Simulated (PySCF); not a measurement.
Field gradients from PBE0/pcSseg-1 densities (PySCF, non-relativistic) at GFN2-xTB geometries, isolated species, one conformer each; χzz is the principal value of largest magnitude, with Q(14N) = 0.02044 b, Q(17O) = −0.0256 b, Q(33S) = −0.0678 b. Where η is near 1, a small change in the tensor can flip the sign of χzz. GFN2-xTB bond lengths can be off by several hundredths of an ångström, more for odd bonds, and the gradients follow them. These gradients aren't converged with respect to the basis.

These 14N couplings (χzz in MHz, η) are listed in rising order: (-5.865, 0.99); (-5.483, 0.11); (-5.160, 0.42); (-4.628, 0.10); (-3.570, 0.49); (-3.386, 0.51). Assign them to: the nitrogen bonded to C, P and H of `CNp1cccc1`; N6 (nitrogen bridging silicon atoms) in `[CH3:1][CH:2]([CH3:3])[Si@@H:4]([SH:5])[NH:6][SiH2:7][NH2:8]`; the silicon-bound nitrogen of `C[Si@H]1CN[SiH2]C1`; N8 (pyridine-type nitrogen) in `[CH3:1][CH:2]([CH3:3])[CH2:4][c:5]1[n:6][cH:7][n:8][o:9]1`; N6 (amide nitrogen) in `[CH3:1]/[N:2]=[CH:3]/[C@@H:4]1[CH2:5][NH:6][C:7](=[O:8])[CH2:9]1`; N4 (nitrogen bridging silicon atoms) in `[CH3:1][S:2][SiH2:3][NH:4][SiH2:5][N:6]([CH3:7])[CH3:8]`.

-5.865 MHz, η 0.99: N8 (pyridine-type nitrogen) in `[CH3:1][CH:2]([CH3:3])[CH2:4][c:5]1[n:6][cH:7][n:8][o:9]1`; -5.483 MHz, η 0.11: the nitrogen bonded to C, P and H of `CNp1cccc1`; -5.160 MHz, η 0.42: the silicon-bound nitrogen of `C[Si@H]1CN[SiH2]C1`; -4.628 MHz, η 0.10: N6 (amide nitrogen) in `[CH3:1]/[N:2]=[CH:3]/[C@@H:4]1[CH2:5][NH:6][C:7](=[O:8])[CH2:9]1`; -3.570 MHz, η 0.49: N4 (nitrogen bridging silicon atoms) in `[CH3:1][S:2][SiH2:3][NH:4][SiH2:5][N:6]([CH3:7])[CH3:8]`; -3.386 MHz, η 0.51: N6 (nitrogen bridging silicon atoms) in `[CH3:1][CH:2]([CH3:3])[Si@@H:4]([SH:5])[NH:6][SiH2:7][NH2:8]`.

Question: Rank these 17O sites by the size of the quadrupole coupling, smallest first.
A. The sulfonyl oxygen of `C=NC(=C)S(C)(=O)=O`
B. The ring oxygen of `CC(C)Cc1ncno1`
C. The amide oxygen of `C/N=C/[C@@H]1CNC(=O)C1`

Answer: A (8.201 MHz), C (9.512 MHz), B (10.23 MHz).

These 33S couplings (χzz in MHz, η) are listed in rising order: (2.276, 0.21); (32.30, 0.86); (35.23, 0.93); (37.52, 0.83). Assign them to: the sulfur bonded to C and Si of `CO[SiH2][Si@H](N)SC`; the sulfonyl sulfur of `C=NC(=C)S(C)(=O)=O`; the sulfur bonded to Si and H of `CC(C)[Si@@H](S)N[SiH2]N`; the sulfur bonded to C and Si of `CS[SiH2]N[SiH2]N(C)C`.

2.276 MHz, η 0.21: the sulfonyl sulfur of `C=NC(=C)S(C)(=O)=O`; 32.30 MHz, η 0.86: the sulfur bonded to Si and H of `CC(C)[Si@@H](S)N[SiH2]N`; 35.23 MHz, η 0.93: the sulfur bonded to C and Si of `CO[SiH2][Si@H](N)SC`; 37.52 MHz, η 0.83: the sulfur bonded to C and Si of `CS[SiH2]N[SiH2]N(C)C`.

All sites together:

```tsv
nucleus	site	Vzz (au)	η	χzz (MHz)
14N	the nitrogen bonded to C, P and H of CNp1cccc1	-1.142	0.11	-5.483
14N	N6 (nitrogen bridging silicon atoms) in [CH3:1][CH:2]([CH3:3])[Si@@H:4]([SH:5])[NH:6][SiH2:7][NH2:8]	-0.705	0.51	-3.386
14N	the silicon-bound nitrogen of C[Si@H]1CN[SiH2]C1	-1.074	0.42	-5.160
14N	N8 (pyridine-type nitrogen) in [CH3:1][CH:2]([CH3:3])[CH2:4][c:5]1[n:6][cH:7][n:8][o:9]1	-1.221	0.99	-5.865
14N	N6 (amide nitrogen) in [CH3:1]/[N:2]=[CH:3]/[C@@H:4]1[CH2:5][NH:6][C:7](=[O:8])[CH2:9]1	-0.964	0.10	-4.628
14N	N4 (nitrogen bridging silicon atoms) in [CH3:1][S:2][SiH2:3][NH:4][SiH2:5][N:6]([CH3:7])[CH3:8]	-0.743	0.49	-3.570
17O	the sulfonyl oxygen of C=NC(=C)S(C)(=O)=O	1.363	0.12	-8.201
17O	the amide oxygen of C/N=C/[C@@H]1CNC(=O)C1	-1.581	0.03	9.512
17O	the ring oxygen of CC(C)Cc1ncno1	1.701	0.09	-10.23
33S	the sulfur bonded to C and Si of CO[SiH2][Si@H](N)SC	-2.211	0.93	35.23
33S	the sulfonyl sulfur of C=NC(=C)S(C)(=O)=O	-0.143	0.21	2.276
33S	the sulfur bonded to Si and H of CC(C)[Si@@H](S)N[SiH2]N	-2.027	0.86	32.30
33S	the sulfur bonded to C and Si of CS[SiH2]N[SiH2]N(C)C	-2.355	0.83	37.52
```

Cost: 8 timed runs behind this (PBE0/pcSseg-1 NMR shielding; inputs of 15 to 22 atoms) took 35 s to 3.1 min of wall time each (median 41 s), on one thread of various Arm Neoverse and Intel Xeon processors (where recorded). Some hosts were shared with other jobs, which can slow a run.
